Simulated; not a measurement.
`C[SiH](O)O[SiH3]` + H₂S → `C[SiH](S)O[SiH3]` + H₂O  (ligand exchange at the Si–O bond)

Isolated molecules relaxed with PBE0-D4/def2-TZVP; ΔE leaves out vibrations. CCSD(T)/CBS adds triple-zeta CCSD(T) − MP2 to the extrapolated MP2 energy (def2 sets, frozen cores). This one scheme is used for every species. DFT in def2-TZVPP. Each species was taken in one conformer, which may not be the lowest.

| level | ΔE (kJ/mol) |
| --- | --- |
| PBE0 | 38.6 |
| MP2/def2-TZVPP | 41.6 |
| CCSD/def2-TZVPP | 49.6 |
| HF/def2-QZVPP | 64.4 |

Task: What does CCSD(T)/CBS give? (Best estimate.)

Result: Computed: +40.9 kJ/mol. The listed levels differ from it by -2.3, 0.7, 8.7, 23.5 kJ/mol.

Largest T1 diagnostic among the species: 0.011.

The D4 term adds −7.9 kJ/mol with B3LYP and −4.3 kJ/mol with PBE0; it sums over pairs of atoms, weighted by their polarisabilities, and B3LYP, whose exchange is more repulsive, gets the larger term. In def2-TZVPP, CCSD(T) changes the Hartree–Fock value by −17.4 kJ/mol (the triples alone add −3.6 kJ/mol) and MP2 changes it by −21.8 kJ/mol.

B3LYP here is the variant with VWN-RPA as its local correlation; programs differ in this.

CCSD(T)/CBS has its own doubt, a few kJ/mol and more with outer-core shells, so smaller differences from it don't rank the levels.

Wall-clock times of runs on species here: PBE0-D4/def2-TZVP relaxation (4 runs), 0.6 s to 6.5 min each. They ran on 2 to 4 threads of AMD EPYC 7R13 or Arm Neoverse V1 (where recorded), plus one NVIDIA H100 GPU for one of the runs. Some shared hosts and GPUs; development build.
